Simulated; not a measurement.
Born–Oppenheimer molecular dynamics of BF2H6NSi (11 atoms, charge 0, multiplicity 1). It starts from a rough guess of a transition structure, not a stationary point.

Theory: UHF/STO-3G.

```yaml
ensemble: NVE (velocity Verlet)
time_step: 0.5 fs
steps_asked: 150
starting_velocities_drawn_for: 300 K
seed: 153402
```

First frame:

```xyz
11
Properties=species:S:1:pos:R:3
B -0.774 -0.417 -0.435
Si 1.211 -0.770 0.626
F -0.724 -0.815 -1.716
F -1.815 -0.879 0.277
H 0.220 0.749 0.143
N -0.826 1.387 -0.400
H 2.392 -0.505 -0.202
H 1.451 -0.167 1.944
H 1.167 -2.213 0.852
H -1.531 1.778 0.201
H -0.771 1.852 -1.290
```

Q: What does the run give?

A: All steps were run.

| Item | Value |
| --- | --- |
| steps done | 150 |
| time covered | 75 fs |
| mean temperature over the second half | 1721 K |
| spread of the potential energy over the second half | 39.0 meV per atom |
| mean potential energy of the second half above the start | -151.2 meV per atom |

The conserved energy stayed within 3.3 meV per atom of its start (net change -1.9 meV per atom), so there is no drift, though single steps change it by up to 33 meV in the whole system, a sign of fast motions only just resolved. The system heated up, since it started high on the potential surface and ran downhill. A run of 0.075 ps of so small a system gives no equilibrium averages. The orbitals stay closed-shell, which can raise the energy where a bond breaks towards radicals; this wasn't checked here. Limits of this set-up: minimal basis.

Q: What happens to the structure?

A: The step under study would form B1–N6, Si2–H5 and break B1–Si2, H5–N6. These pairs go: B1–N6 1.81 → 3.18 Å, Si2–H5 1.88 → 4.64 Å, B1–Si2 2.28 → 2.04 Å, H5–N6 1.34 → 1.01 Å. In the last frame they stand as before the step (other bonds may differ from the relaxed reactants and products). It ends as BF2H3Si + H3N. Pairs count as bonded within 1.25 times the sum of covalent radii (0.12 Å more for H–H). Another seed would give other details.

Q: How do temperature and energy run in time?

A: 
| time (fs) | T (K) | potential energy less start (eV) | conserved less start (meV/atom) |
| --- | --- | --- | --- |
| 0.0 | 300 | 0.000 | 0.00 |
| 2.5 | 921 | -0.728 | -0.50 |
| 5.0 | 948 | -0.738 | 1.43 |
| 7.5 | 1980 | -1.971 | -1.50 |
| 10.0 | 1095 | -0.925 | -0.02 |
| 12.5 | 2298 | -2.344 | -1.76 |
| 15.0 | 2164 | -2.162 | 0.56 |
| 17.5 | 2350 | -2.394 | -0.85 |
| 20.0 | 1427 | -1.310 | 0.05 |
| 22.5 | 1993 | -1.992 | -2.01 |
| 25.0 | 2283 | -2.331 | -2.26 |
| 27.5 | 1109 | -0.942 | 0.01 |
| 30.0 | 1567 | -1.493 | -1.73 |
| 32.5 | 1512 | -1.417 | -0.62 |
| 35.0 | 1819 | -1.781 | -1.28 |
| 37.5 | 1185 | -1.030 | -0.07 |
| 40.0 | 1546 | -1.466 | -1.54 |
| 42.5 | 1596 | -1.524 | -1.50 |
| 45.0 | 1141 | -0.980 | -0.10 |
| 47.5 | 1767 | -1.719 | -1.16 |
| 50.0 | 1761 | -1.708 | -0.74 |
| 52.5 | 1829 | -1.799 | -1.92 |
| 55.0 | 1214 | -1.061 | 0.12 |
| 57.5 | 2098 | -2.115 | -2.15 |
| 60.0 | 2073 | -2.083 | -1.83 |
| 62.5 | 1680 | -1.606 | -0.05 |
| 65.0 | 2215 | -2.239 | -1.01 |
| 67.5 | 1667 | -1.595 | -0.45 |
| 70.0 | 1707 | -1.655 | -1.59 |
| 72.5 | 1763 | -1.705 | -0.29 |
| 75.0 | 2381 | -2.442 | -1.90 |

The run took 110 s on 1 thread of Arm Neoverse V1, on a shared host, peak memory 0.09 GiB.
